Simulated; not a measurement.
`COB(Br)OC` + `C[CH](C)[InH2]` → `COB(Br)C(C)C` + `C[O][InH2]`  (redistribution)

Calculated with an electronic-structure code (gas phase, PBE0-D4/def2-TZVP geometries, no zero-point term in ΔE). CCSD(T)/CBS is the MP2 limit (def2-TZVPP, def2-QZVPP) plus CCSD(T) − MP2 in def2-TZVPP, frozen cores. Functionals use def2-TZVPP. HSE06 is defined as in plane-wave codes. Elements past krypton have def2 core potentials. For Br, In outer-core shells are correlated without core-valence functions, which leaves a few kJ/mol of doubt a bond. Scalar relativity is left out up to krypton. Each species was taken in one conformer, which may not be the lowest.

`COB(Br)OC`:

```xyz
12

C     1.106    0.021    1.865
O     1.535   -0.317    0.555
B     0.670   -0.260   -0.472
Br    1.359   -0.743   -2.219
O    -0.611    0.115   -0.289
C    -1.575    0.198   -1.321
H     1.966   -0.092    2.524
H     0.749    1.052    1.905
H     0.303   -0.642    2.196
H    -2.510    0.520   -0.864
H    -1.719   -0.773   -1.800
H    -1.273    0.923   -2.080
```

`C[CH](C)[InH2]`:

Z-matrix (Å, degrees):
```
C
C 1 1.523
H 1 1.098 2 110.9
H 1 1.095 2 111.7 3 119.0
H 1 1.094 2 112.6 3 -119.9
C 2 1.524 1 111.0 3 -56.0
In 2 2.181 1 110.7 3 -178.8
H 2 1.094 1 109.0 3 63.8
H 6 1.094 2 112.7 1 176.0
H 6 1.095 2 111.7 1 -62.8
H 6 1.098 2 110.8 1 56.1
H 7 1.732 2 123.3 1 -123.0
H 7 1.737 2 117.5 1 57.5
```

`COB(Br)C(C)C`:

```xyz
17

C     1.726   -0.529   -1.769
O     0.555    0.243   -1.943
B    -0.285    0.596   -0.960
Br   -1.840    1.582   -1.586
C    -0.147    0.223    0.563
C    -0.756    1.227    1.533
C    -0.762   -1.170    0.765
H     1.508   -1.577   -1.982
H     2.468   -0.172   -2.483
H     2.132   -0.445   -0.758
H     0.924    0.144    0.791
H    -1.834    1.316    1.379
H    -0.326    2.224    1.412
H    -0.588    0.911    2.567
H    -0.647   -1.491    1.804
H    -1.832   -1.156    0.539
H    -0.297   -1.927    0.128
```

`C[O][InH2]`:

Cartesian coordinates in Å:
```
C 0.416 0.308 1.180
O -0.404 0.707 0.120
In -0.610 -0.323 -1.566
H 1.172 1.077 1.388
H 0.952 -0.636 0.994
H -0.177 0.173 2.093
H 0.335 -1.752 -1.568
H -1.684 0.444 -2.642
```

**Question.** Is it downhill or uphill in electronic energy at CCSD(T)/CBS, and by how much? (Best estimate.)

**Answer.** The program gave: Uphill: ΔE = +13.3 kcal/mol.

**Question.** What do these levels give: r2SCAN-D4, HSE06-D4, ωB97M-V, PBE-QIDH, BLYP, r2SCAN0, CCSD/def2-SVP, SCS-MP2/def2-TZVPP, CCSD/def2-TZVPP, HF/def2-QZVPP, MP2/def2-QZVPP, CCSD/CBS(def2)? (An estimate is asked.)

**Answer.** The calculation gave: r2SCAN-D4 13.1, HSE06-D4 14.0, ωB97M-V 14.0, PBE-QIDH 14.6, BLYP 13.2, r2SCAN0 14.8, CCSD/def2-SVP 16.2, SCS-MP2/def2-TZVPP 14.3, CCSD/def2-TZVPP 14.7, HF/def2-QZVPP 16.4, MP2/def2-QZVPP 13.8, CCSD/CBS(def2) 13.9 kcal/mol.

Largest T1 diagnostic among the species: 0.017.

Leaving LDA and LC-ωPBE aside and taking each functional with its dispersion term where it has one, the values, not all of them listed here, spread over 3.0 kcal/mol, from revPBE-D4 to BHLYP-D4. LDA lies +0.8 kcal/mol from PBE without D4. At CCSD(T), def2-SVP lies +2.5 kcal/mol from the extrapolated value and def2-TZVPP +0.8 kcal/mol. The D4 term adds −0.9 kcal/mol with B3LYP and −0.6 kcal/mol with PBE0; it sums over pairs of atoms, weighted by their polarisabilities, and B3LYP, whose exchange is more repulsive, gets the larger term.

B3LYP here is the variant with VWN-RPA as its local correlation; programs differ in this.

Wall-clock times of runs on species here (8 to 17 atoms): PBE0-D4/def2-TZVPP single point (4 runs), 1.4 to 7.5 s each on 2 to 4 threads, plus one NVIDIA H100 GPU for 2 of the runs; revPBE-D4/def2-TZVPP single point (4 runs), 1.1 to 9.5 s each on 2 to 4 threads, plus one NVIDIA H100 GPU for 2 of the runs; r2SCAN-D4/def2-TZVPP single point (4 runs), 2.5 to 11 s each on 2 to 4 threads, plus one NVIDIA H100 GPU for 2 of the runs; B97M-V/def2-TZVPP single point (4 runs), 5.5 to 18 s each on 2 to 4 threads, plus one NVIDIA H100 GPU for 2 of the runs; CCSD(T)/def2-TZVPP single point (4 runs), 11 to 37 s each on 2 to 4 threads, plus one NVIDIA H100 GPU for 3 of the runs; PBE0-D4/def2-TZVP vibrational analysis (3 runs), 48 s to 10 min each on 2 to 4 threads, plus one NVIDIA H100 GPU for one of the runs. The processor was Arm Neoverse V2 (where recorded). Some hosts and some GPUs were shared with other jobs. The program was a development build.
